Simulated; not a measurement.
Ra4+, 84 electrons, occupied as [Hg] 6p4 (the NIST ground configuration). Calculated with a radial shooting solver on a logarithmic mesh with Libxc functionals: non-relativistic Kohn-Sham, Wu-Cohen GGA, spin-unpolarised, spherical densities, point nucleus; relativity is left out, which matters for an element this heavy.

Local quantities along the radius. ELF = 1/(1 + alpha^2) is the electron localisation function; alpha = (tau - tau_W)/tau_unif compares the Pauli kinetic energy density with that of the uniform gas.

```
   r/bohr * ELF (the largest magnitude, 0.999, reaches the edge; | marks zero)
 0.001044 |                                                      *
 0.001415 |                                                      *
 0.001918 |                                                      *
   0.0026 |                                                      *
 0.003523 |                                                      *
 0.004775 |                                                      *
  0.00642 |                                                      *
 0.008701 |                                                     *
  0.01179 |                                                 *
  0.01598 |                                     *
  0.02166 |                    *
  0.02935 |                    *
  0.03978 |                                 *
  0.05392 |                                      *
  0.07307 |                         *
  0.09903 |                      *
   0.1342 |                                   *
   0.1819 |                            *
   0.2465 |                  *
   0.3341 |                                      *
   0.4528 |                               *
   0.6137 |               *
    0.825 |                                     *
    1.118 |                            *
    1.515 |                *
    2.054 |                                      *
    2.783 |                                  *
    3.772 |     *
    5.112 *
```

On this mesh the ELF has minima near r = 0.025, 0.085, 0.21, 0.61, 1.5 bohr, which separate the shells, and maxima near 0.054 (0.70), 0.16 (0.67), 0.39 (0.72), 0.83 (0.70), 2.4 (0.75).

Time and hardware: the calculation behind this took 0.2 s of wall time on one thread (processor not recorded).
